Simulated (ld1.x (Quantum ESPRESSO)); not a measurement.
## Scattering properties, TM potential for germanium (Ge)

| Property | Result |
| --- | --- |
| Element | Ge |
| Generator | ld1.x (Quantum ESPRESSO) 7.5 |
| Type | norm-conserving Troullier–Martins (Kleinman–Bylander form) |
| Functional | PBE |
| Relativity | scalar-relativistic |
| Frozen core | [Ar] |
| Valence charge | 14 |
| Reference configuration | 3d10 4s2 4p1.5 (charge +0.5) |
| Partial waves | 4s (bound): rc 1.60 bohr; 3d (bound): rc 1.30 bohr; 4p (bound): rc 2.10 bohr |
| Local potential | the p channel |
| Core correction | none |

The phase is arctan(r·u′/u) with u = r·R(r), unwrapped; energies in Ry, scanned from -4 to 5 Ry. A pole is an energy at which the radial function vanishes at the test radius. The pseudo phase is shifted by a multiple of π to meet the all-electron one at the reference energy, and phase errors are pseudo minus all-electron; the curves can meet again beyond the range given. Levels narrower than the energy grid can be missing from the lists of poles.

Problem. For each channel, where are the poles, and over which energies does the pseudopotential scatter like the atom?

Solution.

```tsv
channel	radius (bohr)	reference energy (Ry)	poles, all-electron	poles, pseudo	unbroken range about the reference energy with phases within 0.05 rad	phase error 1 Ry above the reference energy (rad)
s	2.29	-1.15	0.48	0.54	below 2.8	+0.004
p	2.29	-0.54	1.80	1.73	below 3.8	-0.004
d	2.29	-2.47	-2.42, 4.12	-2.42	below -0.3	+0.011
```

Note: ghost state, extra bound levels that the all-electron valence spectrum of the same l lacks: s at -973.5 eV. A true bound ghost makes a file unfit for plane-wave use.

Phases in the s channel:

```tsv
E (Ry)	all-electron	pseudo
-4.00	1.277	1.279
-3.52	1.238	1.239
-3.04	1.177	1.179
-2.56	1.073	1.076
-2.08	0.849	0.853
-1.60	0.211	0.215
-1.12	-0.840	-0.840
-0.64	-1.282	-1.280
-0.16	-1.455	-1.451
0.32	-1.547	-1.541
0.80	-1.610	-1.601
1.28	-1.660	-1.647
1.76	-1.706	-1.687
2.24	-1.754	-1.725
2.72	-1.811	-1.767
3.20	-1.888	-1.816
3.68	-2.008	-1.878
4.16	-2.229	-1.966
4.64	-2.713	-2.104
```

Timing: the calculation behind this took 4.2 s of wall time on one thread (processor not recorded).
